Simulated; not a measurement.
One elementary step

Start structure (C2H7BO2, closed shell), relaxed at PBE0-D4/def2-TZVP:

```
12
angstrom
B -0.7394 0.4686 -0.0185
O 0.2258 0.5571 -0.9840
C 1.4060 -0.2091 -0.9257
O -1.8383 1.2598 -0.1819
H -1.7751 1.7870 -0.9841
C -0.6421 -0.4754 1.2308
H 1.1895 -1.2817 -0.9268
H 2.0017 0.0267 -1.8079
H 1.9941 0.0272 -0.0337
H 0.2514 -0.2593 1.8252
H -0.5599 -1.5246 0.9287
H -1.5136 -0.3763 1.8778
```

The step: C₂H₇BO₂ ([CH3][O][B]([CH3])[OH]) → CH₃BO ([CH3][B][O]) + CH₄O ([CH3][OH]); bonds formed: O2–H5; bonds broken: B1–O2, O4–H5. Basis: def2-TZVPP and def2-QZVPP; cores frozen in the correlated methods. Extrapolation: Hartree–Fock as exp(−7.88 √X), correlation as X^−2.97. Energies below are by CCSD(T) at an estimated basis limit (MP2 extrapolated from triple and quadruple zeta, plus CCSD(T) − MP2 in triple zeta).

What are the electronic barrier and the energy of the step, from the start structure to the end structure? (To be estimated.)

Computed: Barrier 2.214 eV; step energy 1.545 eV (uphill); reverse barrier, their difference, 0.669 eV. Barrier and step energy count from the start structure, the reverse barrier from the end structure.

The saddle point: One imaginary mode of 1236i cm⁻¹.
```tsv
pair	start (Å)	saddle (Å)	end (Å)
O2–H5	2.35	1.12	0.96
B1–O2	1.37	1.58	2.92
O4–H5	0.96	1.41	2.13
```

Zero-point energy (harmonic, PBE0-D4): ZPE is 2.693 eV at the start and 2.559 eV at the saddle, so the barrier goes from 2.214 to 2.080 eV.

T1 diagnostic: at most 0.015.

Labels in which every atom is bracketed show which atoms are joined, not bond orders.

For scale, one of the runs: CCSD(T)/def2-TZVPP, 253 basis functions, launched by `dft run in.yaml --threads 4 --pin off --events-out ev --progress --plain --max-ram 9574MiB`. The run took 3.2 min on 4 CPU threads of an Arm Neoverse V1 (shared host), with 6 GiB of host memory at its peak.
